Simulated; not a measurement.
Values are calculated unless marked as measured or tabulated.
Problem. Hs4+, configuration [Rn] 5f14 6d4. Level of theory: scalar-relativistic Kohn-Sham, PBE, spin-unpolarised, spherical densities, finite nucleus; Fermi nuclear charge, rms radius 5.97 fm (estimated from 0.836 A^(1/3) + 0.57 fm) (a radial shooting solver on a logarithmic mesh with Libxc functionals). Some entries of the table are withheld. Estimate them.

orbital,occ.,eigenvalue (eV),<1/r> (bohr^-1)
1s,2,-174168.3,170.6
2s,2,-34860.39,40.31
2p,6,-26871.46,29.84
3s,2,-9273.102,14.50
3p,6,-7128.993,11.65
3d,10,-5722.469,10.56
4s,2,-2618.692,6.352
4p,6,(1),5.268
4d,10,-1387.845,4.727
4f,14,-875.1156,4.376
5s,2,-681.1259,2.989
5p,6,-452.6852,2.477
5d,10,-261.4607,2.104
6s,2,-147.5535,1.323
6p,6,-89.4442,(2)
5f,14,-86.0405,1.632
6d,4,(3),0.7219
7s,0,-42.5595,0.5541
7p,0,-29.9116,0.4315
7d,0,-18.8426,0.3226
6f,0,-17.9053,0.3627

Solution. 
(1) 4p eigenvalue (eV): -1923.669
(2) 6p <1/r> (bohr^-1): 1.024
(3) 6d eigenvalue (eV): -44.2468

Run time: the run behind this needed 0.21 s (wall time) on one thread (processor not recorded).
